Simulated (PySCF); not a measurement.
# What settings do to a single point of [PbBr3]−

The sound run of [PbBr3]− (singlet) uses PySCF 2.14.0, RKS B3LYP, Pb def2-SVP with ECP60, Br def2-SVP; non-relativistic Hamiltonian with scalar-relativistic core potentials where named; density fitting; no spin-orbit coupling, grid (50, 194), threshold 1e-8 Eh and 55 cycles, at the relaxed geometry:

```xyz
4

Pb    0.0032   -0.7955    0.0000
Br   -1.2498    0.4067    2.1820
Br   -1.2498    0.4067   -2.1820
Br    2.5255    0.3910    0.0000
```

There Pb1 has a Mulliken charge of 0.55 e and the dipole about the centre of mass is 4.43 D. Each run below changes one thing and starts from free metal ions and neutral atoms unless it says otherwise; with 55 cycles, smearing, a level shift and second-order steps follow where DIIS fails, and their cycles count. Energy shifts count from the sound run.

```tsv
change	outcome	cycles	energy shift (eV)	largest force component (eV/Å)	charge on Pb1 (e)	dipole about the centre of mass (D)
grid (99, 590)	converged	11	0.0186	0.01	0.55	4.43
start from the bare core Hamiltonian, limit 70 cycles	converged	26	0.0000	0.02	0.55	4.43
```

(1) How does the run with this change end: threshold 0.001?

Forces carry noise of the integration grid, about 0.01 to 0.03 eV/Å.

Answers

(1) outcome converged, cycles 7, energy shift (eV) 0.0003, largest force component (eV/Å) 0.02, charge on Pb1 (e) 0.54, dipole about the centre of mass (D) 4.35.

Time and hardware: 5 timed runs behind this (inputs of 4 atoms) needed 6.6 to 44 s of wall time each (median 11 s), on 2 threads of Arm Neoverse V1. The hosts were shared, so the times are rough.
